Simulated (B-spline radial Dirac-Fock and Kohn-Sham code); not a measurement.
## Ionisation of each subshell: No³³⁺

System: No³³⁺ in the configuration 1s2 2s2 2p6 3s2 3p6 3d10 4s2 4p6 4d10 4f14 5s2 5p6 5d1; nuclear rms radius 5.8989 fm (A = 259).

Input file task.json (cfg lists n, l and occupation; rrms is the nuclear radius in fm):

```json
{"items": [{
  "Z": 102,
  "q": 33,
  "cfg": [[1, 0, 2], [2, 0, 2], [2, 1, 6], [3, 0, 2], [3, 1, 6], [3, 2, 10], [4, 0, 2], [4, 1, 6], [4, 2, 10], [4, 3, 14], [5, 0, 2], [5, 1, 6], [5, 2, 1]],
  "A": 259,
  "rrms": 5.8989,
  "do": ["binding"]
}]}
```

Run with: `python xray_run.py task.json out`

Calculated with a radial finite-basis atomic code, using Dirac-Fock (average of configuration) total-energy differences with a finite nucleus, the Breit interaction including its frequency dependence, and self-energy and vacuum-polarisation corrections. Electron correlation is not included. Energies are counted from the vacuum level.

All terms are in eV, carry their sign (relaxation lowers the binding energy) and add up to the binding energy; ⟨r⟩ is the mean radius of the orbital in the initial state.

```tsv
subshell	−ε (Koopmans)	relaxation	Breit	self-energy	vacuum polarisation	binding energy	⟨r⟩ (bohr)
1s	151422.0	-98.74	-694.38	-527.34	155.25	150256.8	0.012
2s	30497.9	-52.43	-91.72	-93.12	27.00	30287.7	0.048
2p1/2	29533.4	-59.11	-151.77	-13.66	4.68	29313.6	0.038
2p3/2	23040.6	-50.61	-73.64	-8.68	-0.75	22906.9	0.050
3s	8784.3	-24.35	-19.40	-21.91	6.45	8725.1	0.125
3p1/2	8342.1	-26.17	-32.15	-3.82	1.25	8281.2	0.117
3p3/2	6788.9	-21.82	-14.77	-2.43	-0.24	6749.7	0.137
3d3/2	6110.6	-25.67	-13.85	1.24	-0.27	6072.0	0.118
3d5/2	5818.7	-24.31	-9.34	0.54	-0.25	5785.3	0.124
4s	3124.4	-6.73	-5.16	-6.14	1.82	3108.2	0.268
4p1/2	2916.4	-7.01	-8.46	-0.96	0.34	2900.3	0.265
4p3/2	2479.9	-5.23	-3.52	-0.60	-0.09	2470.5	0.302
4d3/2	2153.9	-5.76	-2.95	0.39	-0.09	2145.5	0.295
4d5/2	2076.1	-5.27	-1.79	0.21	-0.08	2069.2	0.305
4f5/2	1652.0	-6.35	-0.75	0.38	-0.07	1645.2	0.285
4f7/2	1630.0	-6.07	-0.21	0.30	-0.07	1624.0	0.289
5s	1418.1	-0.88	-1.67	-1.92	0.57	1414.2	0.519
5p1/2	1319.9	-0.93	-2.59	-0.28	0.10	1316.2	0.527
5p3/2	1183.0	-0.66	-1.09	-0.17	-0.03	1181.1	0.584
5d	1032.8	-0.56	-0.64	0.10	-0.03	1031.7	0.619
```

For the deepest level, K (1s), the Breit terms make up -0.462 % of the binding energy, QED -0.248 % and orbital relaxation -0.066 %.

Spin-orbit splittings: 2p 6406.7 eV, 3p 1531.5 eV, 3d 286.7 eV, 4p 429.9 eV, 4d 76.31 eV, 4f 21.18 eV, 5p 135.1 eV.

Going to the tabulated ground configuration of the next ion removes an electron from O4,5 (5d), computed at 1031.7 eV. NIST lists 1045 ± 5 eV as the ionisation energy of this species (theoretical), +13.32 eV from the computed value. Where a p, d or f shell is open in either ion the computed value averages over both j values and all terms, while the table refers to the lowest levels; that difference holds spin-orbit splitting (largest in heavy or highly charged ions), term energies where several electrons share open shells, and correlation, and it can reach 10 % or more.
